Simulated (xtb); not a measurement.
xtb input (GFN1-xTB):

```bash
xtb mol.xyz --gfn 1 --opt tight --chrg 1 --uhf 1
```
mol.xyz:
```
2

Cs    -0.00000000    -0.00000000    -2.98396199
Cs     0.00000000     0.00000000     2.98396199
```

From its output:

```
   1     -0.2597867 -0.259787E+00  0.111E-15    3.31       0.0  T
   2     -0.2597867  0.000000E+00  0.111E-15    3.31  100000.0  T
########################################################################
[ERROR] Program stopped due to fatal error
-5- Calculation terminated
-4- xtb_calculator_singlepoint: Electronic structure method terminated
-3- scf: Self consistent charge iterator terminated
-2- scc_core: Diagonalization of Hamiltonian failed
-1- mctc_lapack_sygvd: Failed to solve eigenvalue problem
########################################################################
```

The program stopped with an error.
